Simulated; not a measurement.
`[CH3][W](=[O])(=[O])[F]` + H–F → `[O]=[W](=[O])([F])[F]` + CH₄ at 600 K and 1 bar (ligand exchange at a W–C bond).

Program: an electronic-structure code. Geometries: PBE0-D4/def2-TZVP. ΔE: electronic, gas phase. CCSD(T)/CBS is the MP2 limit (def2-TZVPP, def2-QZVPP) plus CCSD(T) − MP2 in def2-TZVPP, frozen cores. This one scheme is used for every species. Elements past krypton have def2 core potentials. For W outer-core shells are correlated without core-valence functions, which leaves a few kJ/mol of doubt a bond.

| species | CCSD(T)/CBS energy (Eh) | H − E (kJ/mol) | S (J/(mol·K)) |
| --- | --- | --- | --- |
| `[CH3][W](=[O])(=[O])[F]` | -357.10971 | 171.4 | 427.9 |
| H–F | -100.39570 | 42.3 | 194.0 |
| `[O]=[W](=[O])([F])[F]` | -417.08739 | 72.9 | 383.5 |
| CH₄ | -40.46206 | 140.4 | 215.7 |

H − E and S are ideal-gas, rigid-rotor, harmonic terms from PBE0-D4/def2-TZVP. 1 Eh = 2625.50 kJ/mol, R = 8.31446 J/(mol·K).

**Question.** By hand: ΔE, ΔH, ΔS and ΔG.

**Answer.** ΔE = (-417.08739) + (-40.46206) − (-357.10971) − (-100.39570) = -0.04404 Eh = -115.6 kJ/mol. Δ(H − E) = 72.9 + 140.4 − 171.4 − 42.3 = -0.4, so ΔH = -116.0 kJ/mol. ΔS = 383.5 + 215.7 − 427.9 − 194.0 = -22.7 J/(mol·K). ΔG = -116.0 − 600 × (-22.7)/1000 = -102.4 kJ/mol.

**Question.** By hand: the equilibrium constant, and the temperature at which ΔG would vanish if ΔH and ΔS stayed fixed.

**Answer.** log₁₀ K = −ΔG/(RT ln 10) = 8.9. ΔG = 0 at ΔH/ΔS = 5110 K, far beyond where these terms or the molecules hold.

ΔH outweighs TΔS. A doubt of 5 kJ/mol in ΔE shifts log₁₀ K by 0.4 here. These are equilibria of isolated gas molecules and say nothing of rates. Largest T1 diagnostic: 0.023 (customary marks: 0.02 for closed shells, 0.045 for open ones).

Wall-clock times of runs on species here (2 to 8 atoms): PBE0-D4/def2-TZVPP single point (4 runs), 0.15 to 1.7 s each on 2 to 4 threads; PBE0-D4/def2-TZVP relaxation (4 runs), 0.76 to 13 s each on 2 to 4 threads; MP2/def2-QZVPP single point (2 runs), 7.5 to 11 s each on 4 threads; CCSD(T)/def2-TZVPP single point (4 runs), 0.25 s to 1.7 min each on 2 to 4 threads. They ran on Arm Neoverse V1 or Intel Xeon Platinum 8488C (where recorded). Some hosts were shared, and the program was a development build.
